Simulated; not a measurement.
C₁₄H₁₈FLaO⁻, that is LaCp2F(THF) with one electron more. Total charge -1; doublet. Geometry PBE-D4/def2-SVP, that of the neutral singlet; atoms count from 1.

```xyz
35

La   -0.094    1.146    0.633
C     0.499    1.106    3.404
C     1.596    1.811    2.818
C     2.368    0.879    2.071
C     1.754   -0.405    2.201
C     0.607   -0.266    3.033
H    -0.263    1.536    4.069
H     1.812    2.883    2.929
H     3.284    1.107    1.508
H     2.133   -1.345    1.776
H    -0.071   -1.073    3.344
C    -2.869    1.708    0.765
C    -2.704    0.559    1.597
C    -2.410   -0.554    0.756
C    -2.396   -0.090   -0.595
C    -2.685    1.305   -0.591
H    -3.127    2.722    1.104
H    -2.809    0.530    2.690
H    -2.262   -1.591    1.089
H    -2.241   -0.712   -1.489
H    -2.758    1.957   -1.472
F     0.513    2.893   -0.544
O     0.888   -0.378   -1.183
C     0.939    0.115   -2.554
C     1.308   -1.106   -3.392
C     0.628   -2.244   -2.614
C     0.871   -1.829   -1.164
H     1.671    0.946   -2.593
H    -0.064    0.517   -2.824
H     0.959   -1.019   -4.439
H     2.409   -1.249   -3.409
H    -0.460   -2.267   -2.834
H     1.043   -3.245   -2.842
H     0.077   -2.160   -0.463
H     1.853   -2.187   -0.783
```

In the def2 sets La takes a core potential; there is no spin–orbit coupling. Single mean-field runs in def2-TZVP are fitted with def2-universal-jkfit. The highest occupied level of the charge -1 doublet lies above zero (up to 1.82 eV). By energy differences it is unbound by 0.72 eV (vertical, against the charge 0 singlet, at PBE0-D4/def2-TZVP) and held by the finite basis.

(1) Estimate the Mulliken populations of the heavy atoms from the PBE0/def2-TZVP orbitals of the program.

(2) Where does the spin sit?

(3) And the Mayer bond orders between heavy atoms (over 0.3)?

Results:

(1) 
```
atom  charge (e)  spin (α − β)  d electrons
 La1        0.33          1.10         1.37
  C2       -0.20         -0.02            –
  C3       -0.22          0.00            –
  C4       -0.19          0.01            –
  C5       -0.24          0.01            –
  C6       -0.18         -0.02            –
 C12       -0.26          0.05            –
 C13       -0.19         -0.02            –
 C14       -0.21         -0.01            –
 C15       -0.16         -0.07            –
 C16       -0.18         -0.01            –
 F22       -0.54          0.00            –
 O23       -0.32          0.00            –
 C24       -0.08         -0.02            –
 C25       -0.12         -0.04            –
 C26       -0.10         -0.08            –
 C27        0.01         -0.08            –
```
Mulliken values depend strongly on the basis.

(2) Summed by element: La 1.10, C -0.30, H 0.19, F 0.00, O 0.00, of 1 unpaired in all. Largest on single atoms: La1 1.10, C27 -0.08, C26 -0.08.

(3) La1–F22 0.81 (2.19 Å); C2–C3 1.32 (1.43 Å); C2–C6 1.32 (1.43 Å); C3–C4 1.34 (1.42 Å); C4–C5 1.28 (1.43 Å); C5–C6 1.33 (1.42 Å); C12–C13 1.30 (1.43 Å); C12–C16 1.33 (1.43 Å); C13–C14 1.32 (1.42 Å); C14–C15 1.32 (1.43 Å); C15–C16 1.33 (1.42 Å); O23–C24 0.91 (1.46 Å); O23–C27 0.92 (1.45 Å); C24–C25 1.03 (1.53 Å); C25–C26 1.02 (1.54 Å); C26–C27 1.06 (1.53 Å).
